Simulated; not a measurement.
Reactions of CH7BSn (`B[CH2][SnH3]`).

Computed with an electronic-structure code on PBE0-D4/def2-TZVP structures; ΔE is electronic, products minus reactants. CBS: MP2 limit from def2 TZ/QZ plus the TZ coupled-cluster correction, frozen cores. This one scheme is used for every species. def2 core potentials past Kr. For Se, Sn outer-core shells are correlated without core-valence functions, which leaves a few kJ/mol of doubt a bond. Scalar relativity is left out up to krypton. One conformer a species, not always the lowest.

(1) Order these by ΔE at CCSD(T)/CBS, lowest first. (Best estimate.)
A. `B[CH2][SnH3]` + `N=C(O)CS` → `N=C(O)[CH2][SnH3]` + `BCS`
B. `B[CH2][SnH3]` + `CBCCF` → `BCCBC` + `F[CH2][SnH3]`
C. `B[CH2][SnH3]` + H₂Se → `[SeH][SnH3]` + `BC`
D. `B[CH2][SnH3]` + H₂O → `[OH][SnH3]` + `BC`
E. `B[CH2][SnH3]` + `C=CS` → `BSC=C` + `[CH3][SnH3]`
F. `B[CH2][SnH3]` + `OC(O)N[SiH3]` → `[SiH3]B[CH2][SnH3]` + `NC(O)O`
G. `B[CH2][SnH3]` + `OCO` → `BCOCO` + `[SnH4]`
H. `B[CH2][SnH3]` + `O[SiH2][CH2][SnH3]` → `[SnH3][CH2][SnH3]` + `BC[SiH2]O`

Largest T1 diagnostic: 0.014, for `BSC=C`.

Results:

(1) E (-73.2 kJ/mol), C (-62.5 kJ/mol), D (+5.0 kJ/mol), H (+23.1 kJ/mol), A (+35.3 kJ/mol), F (+47.1 kJ/mol), B (+82.2 kJ/mol), G (+108.5 kJ/mol).

Wall-clock times of runs on species here (3 to 15 atoms): PBE0-D4/def2-TZVP relaxation (24 runs), 0.8 s to 1.8 min each; PBE0-D4/def2-TZVP vibrational analysis (18 runs), 0.8 s to 6.9 min each. They ran on 2 to 4 threads of various AMD EPYC, Arm Neoverse and Intel Xeon processors (where recorded). Some hosts were shared, so the times are rough. The program was a development build.
